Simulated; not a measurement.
Question: Species: Fl. Configuration: [Rn] 5f14 6d10 7s2 7p2 (a chosen configuration; the ground configuration is not known). Method: scalar-relativistic Kohn-Sham, exchange-only r2SCAN, spin-polarised, spherical densities, finite nucleus; open shells are filled with parallel spins first (spin-orbit coupling, left out, can overturn this in heavy ions); meta-GGA in the generalised Kohn-Sham scheme; Fermi nuclear charge, rms radius 6.1 fm (estimated from 0.836 A^(1/3) + 0.57 fm); computed with a radial shooting solver on a logarithmic mesh with Libxc functionals. Some entries of the table are withheld. Estimate them.

| orbital | occ. | eigenvalue (hartree) | r(max) (bohr) | <r^2> (bohr^2) |
|---|---|---|---|---|
| 1s up | 1 | -7424.377 | 0.005005 | 0.0001318 |
| 1s down | 1 | -7424.377 | 0.005005 | 0.0001318 |
| 2s down | 1 | -1526.989 | 0.03306 | 0.001910 |
| 2s up | 1 | -1526.989 | 0.03306 | 0.001910 |
| 2p up | 3 | -1131.610 | 0.03107 | 0.002035 |
| 2p down | 3 | -1131.610 | 0.03107 | 0.002035 |
| 3s up | 1 | -411.9064 | 0.09611 | 0.01248 |
| 3s down | 1 | -411.9063 | 0.09611 | 0.01248 |
| 3p up | 3 | -306.5047 | 0.1053 | 0.01525 |
| 3p down | 3 | -306.5046 | 0.1053 | 0.01525 |
| 3d up | 5 | -244.7783 | 0.08761 | 0.01311 |
| 3d down | 5 | -244.7783 | 0.08761 | 0.01311 |
| 4s up | 1 | -119.1502 | 0.2134 | 0.05571 |
| 4s down | 1 | -119.1500 | 0.2134 | 0.05571 |
| 4p up | 3 | -85.02129 | 0.2403 | 0.07141 |
| 4p down | 3 | -85.02107 | 0.2403 | 0.07141 |
| 4d up | 5 | -61.45316 | 0.2434 | 0.07724 |
| 4d down | 5 | -61.45295 | 0.2434 | 0.07723 |
| 4f up | 7 | -39.93660 | 0.2051 | 0.06959 |
| 4f down | 7 | -39.93640 | 0.2051 | 0.06959 |
| 5s up | 1 | -31.53614 | 0.4254 | 0.2151 |
| 5s down | 1 | -31.53545 | 0.4254 | 0.2151 |
| 5p up | 3 | -20.22276 | 0.4892 | 0.2904 |
| 5p down | 3 | -20.22230 | 0.4892 | 0.2904 |
| 5d up | 5 | -11.55493 | 0.5368 | 0.3702 |
| 5d down | 5 | -11.55432 | 0.5368 | 0.3701 |
| 6s up | 1 | -6.01004 | 0.8374 | 0.8772 |
| 6s down | 1 | -6.00813 | 0.8375 | 0.8778 |
| 5f up | 7 | -3.62930 | 0.5874 | 0.5243 |
| 5f down | 7 | -3.62839 | 0.5874 | 0.5243 |
| 6p down | 3 | -2.88156 | (1) | 1.380 |
| 6p up | 3 | -2.88090 | (2) | 1.381 |
| 6d up | 5 | -0.61726 | 1.294 | 2.805 |
| 6d down | 5 | -0.60941 | 1.291 | 2.686 |
| 7s up | 1 | -0.57032 | 1.904 | 5.582 |
| 7s down | 1 | -0.52753 | 1.871 | 5.093 |
| 7p up | 2 | -0.12077 | 2.903 | 15.32 |

Answer: 
(1) 6p down r(max) (bohr): 1.018
(2) 6p up r(max) (bohr): 1.017

Cost: the calculation behind this took 0.27 s on one thread (processor not recorded).
